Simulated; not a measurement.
Fr38+, 49 electrons, occupied as [Kr] 4d10 4f3.

Calculated with a radial shooting solver on a logarithmic mesh with Libxc functionals: scalar-relativistic Kohn-Sham, r2SCAN, spin-polarised, spherical densities, finite nucleus; open shells are filled with parallel spins first (spin-orbit coupling, left out, can overturn this in heavy ions); meta-GGA in the generalised Kohn-Sham scheme; Fermi nuclear charge, rms radius 5.6951 fm.

Energy parts (hartree):
total: -23423.8197
kinetic: 27066.7382
electron-nucleus: -56013.1724
Hartree: 5888.8884
exchange-correlation: -366.2739

Orbitals (lengths in bohr, moments of r in powers of bohr; r(max) is where P^2 peaks; r(90%) holds 90 % of the orbital's charge):
orbital  occ.  eigenvalue (hartree)       <r^4>  r(90%)    r(max)      <r>
1s down     1             -3783.458   2.627e-07  0.0273  0.008953  0.01480
1s up       1             -3783.457   2.627e-07  0.0273  0.008953  0.01480
2s up       1             -739.2155  0.00003692  0.0970   0.05252  0.06221
2s down     1             -739.2119  0.00003692  0.0970   0.05252  0.06221
2p up       3             -633.6369  0.00003199  0.0935   0.04426  0.05719
2p down     3             -633.6326  0.00003198  0.0935   0.04426  0.05719
3s up       1             -224.6060    0.001280   0.234    0.1480   0.1597
3s down     1             -224.3749    0.001276   0.234    0.1479   0.1596
3p up       3             -194.6596    0.001460   0.243    0.1493   0.1625
3p down     3             -194.4198    0.001456   0.243    0.1492   0.1624
3d up       5             -166.5663    0.001113   0.228    0.1219   0.1475
3d down     5             -166.3825    0.001108   0.227    0.1218   0.1473
4s up       1             -91.97926     0.02190   0.473    0.3228   0.3334
4s down     1             -91.67129     0.02201   0.474    0.3230   0.3339
4p up       3             -81.45458     0.02738   0.502    0.3389   0.3504
4p down     3             -81.16778     0.02754   0.502    0.3391   0.3509
4d up       5             -70.42584     0.03017   0.516    0.3368   0.3537
4d down     5             -70.13076     0.03039   0.517    0.3371   0.3544
4f up       3             -59.40815     0.02524   0.498    0.2839   0.3324
4f down     0             -59.04936     0.02553   0.499    0.2843   0.3331
5s up       0             -48.49165      0.2166   0.833    0.6061   0.6001
5s down     0             -48.30553      0.2182   0.835    0.6069   0.6010
5p up       0             -44.10380      0.2747   0.885    0.6437   0.6351
5p down     0             -43.92212      0.2773   0.887    0.6447   0.6364

The highest occupied level is 4f up at -1616.6 eV. For comparison, the ionisation energy in NIST's Atomic Spectra Database is 1670 eV (theoretical). In exact Kohn-Sham theory the highest level is minus the ionisation energy, but local and semilocal functionals leave it too shallow, through self-interaction and a potential that decays too fast; potentials with the right tail come closer. The electron density at the nucleus is 4.453e+06 e/bohr^3 (large components only). Spin moment in Bohr magnetons: 3. The spin density at the nucleus is -31.8 e/bohr^3 (1s 0.1, 2s -7.7, 3s -119.3, 4s 95.1). The density falls to 0.001 e/bohr^3 at r = 1.02 bohr. Summed over all electrons, <r^2> = 3.425 bohr^2, which gives a Langevin (diamagnetic) susceptibility term of -2.71 x 10^-6 cm^3/mol.

Cost: the calculation behind this took 0.19 s of wall time on one thread (processor not recorded).
